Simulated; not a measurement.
Po4+, configuration [Xe] 4f14 5d10 6s1.75 6p0.25 (fractional occupations, a model configuration). All-electron calculation, scalar-relativistic Kohn-Sham, PBE, spin-polarised, spherical densities, finite nucleus; open shells are filled with parallel spins first (spin-orbit coupling, left out, can overturn this in heavy ions); Fermi nuclear charge, rms radius 5.5628 fm. Program: a radial shooting solver on a logarithmic mesh with Libxc functionals.

Unscreened Slater integrals over Kohn-Sham orbitals (hartree). They are taken over the spin-up orbitals. Empty in this configuration: 6d.

F0(6p,6p): 0.39742
F2(6p,6p): 0.21962
F0(6p,6s): 0.43013
G1(6p,6s): 0.27327
F0(6p,5d): 0.48031
F2(6p,5d): 0.16533
G1(6p,5d): 0.060700
G3(6p,5d): 0.054351
F0(6p,5p): 0.49475
F2(6p,5p): 0.13315
G0(6p,5p): 0.023910
G2(6p,5p): 0.032814
F0(6p,6d): 0.32737
F2(6p,6d): 0.16078
G1(6p,6d): 0.16845
G3(6p,6d): 0.10836
F0(6s,6s): 0.47772
F0(6s,5d): 0.55896
G2(6s,5d): 0.11481
F0(6s,5p): 0.58116
G1(6s,5p): 0.049443
F0(6s,6d): 0.34154
G2(6s,6d): 0.082830
F0(5d,5d): 0.77937
F2(5d,5d): 0.41136
F4(5d,5d): 0.27672
F0(5d,5p): 0.85959
F2(5d,5p): 0.44065
G1(5d,5p): 0.54112
G3(5d,5p): 0.33841
F0(5d,6d): 0.36565
F2(5d,6d): 0.089725
F4(5d,6d): 0.040674
G0(5d,6d): 0.019770
G2(5d,6d): 0.025747
G4(5d,6d): 0.021626
F0(5p,5p): 0.97715
F2(5p,5p): 0.52790
F0(5p,6d): 0.37413
F2(5p,6d): 0.073815
G1(5p,6d): 0.035353
G3(5p,6d): 0.025858
F0(6d,6d): 0.29025
F2(6d,6d): 0.15940
F4(6d,6d): 0.10916

Derived for the open shells (J is the average intra-shell exchange parameter used in DFT+U). 6p: J = F2/5 = 0.04392 hartree.

Time and hardware: the calculation behind this needed 0.41 s (wall time) on one thread (processor not recorded).
